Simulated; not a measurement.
Input (LC-wPBE/def2-TZVPD):

Input:
```yaml
crystal:
  periodic: [false, false, false]
  atoms:
    - {symbol: C, position_ang: [1.91888981, -2.25485587, 1.56721294]}
    - {symbol: C, position_ang: [1.14785210, -1.34896913, 0.93741953]}
    - {symbol: C, position_ang: [0.43884800, -0.51600085, 0.35837468]}
    - {symbol: C, position_ang: [-0.32967613, 0.38687152, -0.26941064]}
    - {symbol: C, position_ang: [-1.02661763, 1.20520647, -0.83921521]}
    - {symbol: C, position_ang: [-1.85567057, 2.18142605, -1.51544813]}
    - {symbol: H, position_ang: [2.61082921, -2.87963713, 1.01633734]}
    - {symbol: H, position_ang: [1.86744570, -2.38270886, 2.64126252]}
    - {symbol: H, position_ang: [-1.81019266, 2.05272465, -2.59955952]}
    - {symbol: H, position_ang: [-2.90047276, 2.08863141, -1.20784807]}
    - {symbol: H, position_ang: [-1.52936317, 3.19892094, -1.28379142]}
basis:
  gaussian:
    orbitals: def2-TZVPD
hamiltonian:
  xc: {name: LC-wPBE}
magnetization: {spin_polarized: true, initial_magnetization: 1}
output: {forces: true}
```

End of the output:

```
integrals: 0.21 GiB planned
1299 factors; their error is unknown
integrals: 0.25 GiB planned
577 factors; integrals over basis functions are off by at most 2.9e-5 eV
mean field: 2.41 GiB planned
mean field evaluation 1: about -6292.5779 eV, gradient 2.7e1 eV
mean field evaluation 2: about -6295.4727 eV, gradient 1.2e1 eV
mean field evaluation 4: about -6296.2252 eV, gradient 2.2e0 eV
mean field evaluation 8: about -6296.2873 eV, gradient 3.1e-1 eV
mean field evaluation 16: about -6296.2473 eV, gradient 9.6e-3 eV
mean field -6296.24728351 eV, -231.3828199192 hartree, gradient 6.2e-5 eV, S^2 0.849664; 0 other end points of the search recorded, 1 dependent functions left out
the calculation of the forces begins
reference -6296.24728352 eV, -231.3828199195 hartree; 21, 20 occupied and 245, 246 virtual orbitals, 1299 factors
Total energy: -6296.24728352 eV, -231.3828199195 hartree
Atom 0 at     1.918890    -2.254856     1.567213 Å, force     0.091652    -0.107800     0.074402 eV/Å
Atom 1 at     1.147852    -1.348969     0.937420 Å, force    -0.433469     0.509142    -0.353669 eV/Å
Atom 2 at     0.438848    -0.516001     0.358375 Å, force     0.824298    -0.968327     0.673413 eV/Å
Atom 3 at    -0.329676     0.386872    -0.269411 Å, force    -0.988220     1.159777    -0.808274 eV/Å
Atom 4 at    -1.026618     1.205206    -0.839215 Å, force     0.581198    -0.681701     0.474632 eV/Å
Atom 5 at    -1.855671     2.181426    -1.515448 Å, force    -0.126808     0.156140    -0.095479 eV/Å
Atom 6 at     2.610829    -2.879637     1.016337 Å, force    -0.018261     0.025148    -0.036189 eV/Å
Atom 7 at     1.867446    -2.382709     2.641263 Å, force    -0.032492     0.034625    -0.004956 eV/Å
Atom 8 at    -1.810193     2.052725    -2.599560 Å, force     0.020019    -0.021914     0.069436 eV/Å
Atom 9 at    -2.900473     2.088631    -1.207848 Å, force     0.074722    -0.024728     0.001334 eV/Å
Atom 10 at    -1.529363     3.198921    -1.283791 Å, force     0.007362    -0.080361     0.005349 eV/Å
Dipole moment:    -0.139635     0.164999    -0.113288 e Å
```

It need not be the lowest isomer of its formula.
